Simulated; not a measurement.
Cost and result for the atomization energy of C2H5FSn (9 atoms, 8 bonds).

```xyz
9

F     0.3669    0.0874   -1.9913
C     0.6852    0.1020   -0.7091
C     0.5167   -0.9897    0.0596
Sn   -1.5938    0.1546    0.9463
H     1.1216    1.0386   -0.3831
H     0.1732   -1.9201   -0.3732
H     0.9555   -1.0002    1.0488
H    -1.6839    1.2552   -0.4331
H    -0.5413    1.2723    1.8351
```

Charge 0, multiplicity 1. Correlated methods include outer-core shells of Sn, which these sets cover unevenly. Sn takes the def2 core potential. The bonds changed during the relaxation, so this is another structure than the one it started from. The geometry is a stationary point of PBE0-D4/def2-TZVP. Program: an electronic-structure code. All runs use 4 threads of a server CPU on a shared host. Times are those of one run each, without the atoms' runs, and a repeat can differ threefold. Electronic energies, without spin–orbit coupling; frozen cores. CCSD(T)/CBS adds CCSD(T) − MP2 in def2-TZVPP to the MP2 limit, and its time is that of the two runs behind it. T1 = 0.015. With those shells the extrapolation isn't a true limit. HSE06 is the plane-wave form, built on full-range PBE exchange.

CCSD(T)/CBS is a level of theory with its own doubt, some kJ/mol a heavy atom from the limit and from the frozen cores, so smaller differences don't rank the functionals.

| level | functions | wall time | atomization (kJ/mol) | difference from CCSD(T)/CBS | per bond |
| --- | --- | --- | --- | --- | --- |
| LDA (SPW92)/def2-TZVPP | 213 | 1.1 s | 3480.2 | 482.2 | 60.3 |
| BLYP-D4/def2-TZVPP | 213 | 1.6 s | 3010.6 | 12.6 | 1.6 |
| PBE-D4/def2-TZVPP (with forces) | 213 | 2 s | 3069.6 | 71.6 | 9.0 |
| PBE0-D4/def2-TZVPP | 213 | 2.1 s | 2994.8 | -3.2 | -0.4 |
| BHLYP-D4/def2-TZVPP | 213 | 2.2 s | 2891.5 | -106.5 | -13.3 |
| HSE06-D4/def2-TZVPP | 213 | 2.3 s | 2996.5 | -1.5 | -0.2 |
| r2SCANh-D4/def2-TZVPP | 213 | 3.7 s | 2978.8 | -19.2 | -2.4 |
| r2SCAN-D4/def2-TZVPP (with forces) | 213 | 3.8 s | 3004.1 | 6.1 | 0.8 |
| CCSD(T)/def2-SVP | 93 | 4.2 s | 2819.9 | -178.1 | -22.3 |
| ωB97M-V/def2-TZVPP (with forces) | 213 | 8.5 s | 2993.2 | -4.8 | -0.6 |
| MP2/def2-QZVPP | 403 | 15 s | 2989.3 | -8.7 | -1.1 |
| CCSD(T)/def2-TZVPP | 213 | 98 s | 2917.8 | -80.2 | -10.0 |
| CCSD(T)/CBS(def2) | – | 110 s | 2998.0 | 0.0 | 0.0 |

From PBE to PBE0 (25 % exact exchange), in def2-TZVPP and without D4, the atomization energy moves by −72.0 kJ/mol: exact exchange takes away binding that semilocal exchange gives to molecules. The D4 term adds +29.3 kJ/mol with B3LYP and +15.1 kJ/mol with PBE0; it sums over pairs of atoms, weighted by their polarisabilities, and B3LYP, whose exchange is more repulsive, gets the larger term. Leaving LDA and LC-ωPBE aside and taking each functional with its dispersion term where it has one, the values spread over 178.2 kJ/mol, from BHLYP-D4 to PBE-D4. LDA lies +428.5 kJ/mol from PBE without D4, its usual overbinding.

B3LYP here is the variant with VWN-RPA as its local correlation; programs differ in this.

Spin–orbit coupling would lower the free Sn atoms strongly, and the atomization energy with them, by more than many differences here. For some Ge, Se and Sn compounds the MP2-based and the directly extrapolated limit differ by 10 to 25 kJ/mol.

Hardware used for the timed runs behind this: 2 to 4 threads of Arm Neoverse V2 (where recorded). Some machines were shared with other jobs. The program was a development build.
